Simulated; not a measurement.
Species: B4+. Configuration: 1s0.75 2p0.25 (fractional occupations, a model configuration). Calculated with a radial shooting solver on a logarithmic mesh with Libxc functionals: scalar-relativistic Kohn-Sham, r2SCAN, spin-polarised, spherical densities, finite nucleus; open shells are filled with parallel spins first; meta-GGA in the generalised Kohn-Sham scheme; Fermi nuclear charge, rms radius 2.406 fm.

Radial electron density D(r) = 4 pi r^2 rho(r):

| r (bohr) | D(r) (e/bohr) |
|---|---|
| 0.02169 | 0.1453 |
| 0.02628 | 0.2036 |
| 0.03184 | 0.2827 |
| 0.03858 | 0.3878 |
| 0.04674 | 0.5244 |
| 0.05664 | 0.6968 |
| 0.06862 | 0.9067 |
| 0.08315 | 1.150 |
| 0.1007 | 1.414 |
| 0.1221 | 1.675 |
| 0.1479 | 1.897 |
| 0.1792 | 2.035 |
| 0.2189 | 2.043 |
| 0.2652 | 1.895 |
| 0.3214 | 1.606 |
| 0.3894 | 1.232 |
| 0.4718 | 0.8568 |
| 0.5717 | 0.5582 |
| 0.6927 | 0.3720 |
| 0.8394 | 0.2777 |
| 1.017 | 0.2246 |
| 1.232 | 0.1726 |
| 1.493 | 0.1126 |
| 1.809 | 0.05774 |
| 2.192 | 0.02190 |
| 2.656 | 0.005758 |
| 3.218 | 0.0009744 |

D(r) has 1 maximum, at r = 0.200 bohr.

Cost: the run behind this took 0.08 s (wall time) on one thread (processor not recorded).
